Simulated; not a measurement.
C2H5AlFN can be A, `N[CH]1[CH2][Al]1[F]`, or B, `C[C]1(F)[NH][AlH]1`.

Program: an electronic-structure code. Geometries: PBE0-D4/def2-TZVP. ΔE: electronic, gas phase. CBS: MP2 limit from def2 TZ/QZ plus the TZ coupled-cluster correction, frozen cores. DFT in def2-TZVPP. B3LYP here is the variant with VWN-RPA as its local correlation; programs differ in this. One conformer a species, not always the lowest.

(1) Which isomer does CCSD(T)/CBS put lower? Give the gap. (Best estimate.)

(2) Give E(B) − E(A) in kJ/mol with B3LYP-D4, MP2/def2-TZVPP, B2PLYP, CCSD/def2-TZVPP, r2SCAN-D4, PBE0-D4, CCSD(T)/def2-TZVPP. (Estimate.)

Largest T1 diagnostic: 0.014.

Results:

(1) The program gave: A, by 109.7 kJ/mol.

(2) The calculation gave: B3LYP-D4 101.7, MP2/def2-TZVPP 116.6, B2PLYP 107.2, CCSD/def2-TZVPP 108.2, r2SCAN-D4 101.3, PBE0-D4 102.6, CCSD(T)/def2-TZVPP 107.5. None reverses the order clearly.

In def2-TZVPP, CCSD(T) changes the Hartree–Fock value by +9.4 kJ/mol (the triples alone add −0.7 kJ/mol) and MP2 changes it by +18.5 kJ/mol.

Wall times of runs on species here (10 atoms): PBE0-D4/def2-TZVPP single point (2 runs), 2.1 to 2.2 s each; CCSD(T)/def2-TZVPP single point (2 runs), 93 s each. They ran on 4 threads of Arm Neoverse V2. The hosts were shared, and the program was a development build.
